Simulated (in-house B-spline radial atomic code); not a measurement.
Inner levels of oganesson as electrons are removed. A shift is the extra binding of the orbital against the neutral atom ([Rn] 5f14 6d10 7s2 7p6). The density at the nucleus is averaged over the nuclear charge. Computed with a radial B-spline atomic code at the basis-set limit: Dirac-Hartree-Fock, average of the configuration, finite nuclei.

For ions that NIST doesn't list, the configuration is carried over from the isoelectronic series.

```tsv
ion	configuration	shift of 2p1/2 (eV)	shift of 1s1/2 (eV)	shift of 2s1/2 (eV)	radius of 2p1/2 (bohr)	radius of 1s1/2 (bohr)	radius of 2s1/2 (bohr)	Σ<r²> (bohr²)	change of density at nucleus (bohr⁻³)
Og86+	[Ar] 3d10 4s2 4p2	6602	6702.58	6571.08	0.027377	0.0088221	0.036048	0.40713	-157811
Og87+	[Ar] 3d10 4s2 4p1	6772.01	6889.94	6737.24	0.027371	0.0088217	0.036041	0.35614	-179760
Og88+	[Ar] 3d10 4s2	6943.11	7078.62	6904.44	0.027365	0.0088213	0.036034	0.30576	-202051
Og89+	[Ar] 3d10 4s1	7125.57	7277.8	7077.65	0.027357	0.008821	0.036031	0.26358	-559336
Og90+	[Ar] 3d10	7309.1	7478.27	7251.82	0.02735	0.0088207	0.036027	0.22185	-921467
Og91+	[Ar] 3d9	7611.28	7785.13	7550.66	0.02734	0.0088208	0.036014	0.20911	-901836
Og92+	[Ar] 3d8	7915.92	8094.62	7851.85	0.02733	0.0088208	0.036002	0.1966	-881949
Og93+	[Ar] 3d7	?	?	?	?	?	?	?	?
Og94+	[Ar] 3d6	8532.56	8721.48	8461.28	0.02731	0.0088209	0.035976	0.17227	-841416
Og95+	[Ar] 3d5	8844.58	9038.87	8769.51	0.0273	0.0088209	0.035963	0.16043	-820763
Og96+	[Ar] 3d4	9159.05	9358.9	9080.09	0.02729	0.008821	0.03595	0.1488	-799856
Og97+	[Ar] 3d3	9475.99	9681.57	9393.02	0.027279	0.008821	0.035936	0.13739	-778691
Og98+	[Ar] 3d2	9795.39	10006.9	9708.29	0.027268	0.0088211	0.035922	0.12617	-757269
Og99+	[Ar] 3d1	?	?	?	?	?	?	?	?
Og100+	[Ne] 3s2 3p6	10441.6	10665.5	10345.8	0.027245	0.0088211	0.035893	0.10435	-713646
Og101+	[Ne] 3s2 3p5	10776.8	11057.6	10669.3	0.027242	0.0088199	0.035869	0.092091	-788636
Og102+	[Ne] 3s2 3p4	11114.1	11452.3	10994.7	0.027222	0.0088186	0.035845	0.079992	-864670
Og103+	[Ne] 3s2 3p3	11453.4	11849.7	11321.9	0.027202	0.0088174	0.03582	0.06805	-941762
Og104+	[Ne] 3s2 3p2	11794.7	12249.7	11650.9	0.027181	0.0088161	0.035795	0.056262	-1.01993e+06
Og105+	[Ne] 3s2 3p1	12138.1	12652.4	11981.8	0.027161	0.0088148	0.03577	0.044626	-1.09919e+06
Og106+	[Ne] 3s2	12483.5	13057.7	12314.5	0.02714	0.0088134	0.035745	0.03314	-1.17955e+06
Og107+	[Ne] 3s1	?	?	?	?	?	?	?	?
Og108+	[He] 2s2 2p6	13219	13905.8	12982.8	0.027087	0.0088116	0.035724	0.013614	-3.43523e+06
```

Task: Fill in the row of Og93+.

Result: shift of 2p1/2 (eV): 8223.01; shift of 1s1/2 (eV): 8406.73; shift of 2s1/2 (eV): 8155.39; radius of 2p1/2 (bohr): 0.027321; radius of 1s1/2 (bohr): 0.0088209; radius of 2s1/2 (bohr): 0.035989; Σ<r²> (bohr²): 0.18432; change of density at nucleus (bohr⁻³): -861810.

Task: Fill in the row of Og99+.

Result: shift of 2p1/2 (eV): 10117.2; shift of 1s1/2 (eV): 10334.9; shift of 2s1/2 (eV): 10025.9; radius of 2p1/2 (bohr): 0.027257; radius of 1s1/2 (bohr): 0.0088211; radius of 2s1/2 (bohr): 0.035908; Σ<r²> (bohr²): 0.11516; change of density at nucleus (bohr⁻³): -735587.

Task: Fill in the row of Og107+.

Result: shift of 2p1/2 (eV): 12850.3; shift of 1s1/2 (eV): 13480.5; shift of 2s1/2 (eV): 12647.9; radius of 2p1/2 (bohr): 0.027113; radius of 1s1/2 (bohr): 0.0088126; radius of 2s1/2 (bohr): 0.035744; Σ<r²> (bohr²): 0.023324; change of density at nucleus (bohr⁻³): -2.30031e+06.

Cost: 24 timed runs behind this took 0.23 to 3.4 s of wall time each (median 0.56 s), on one thread (processor not recorded).
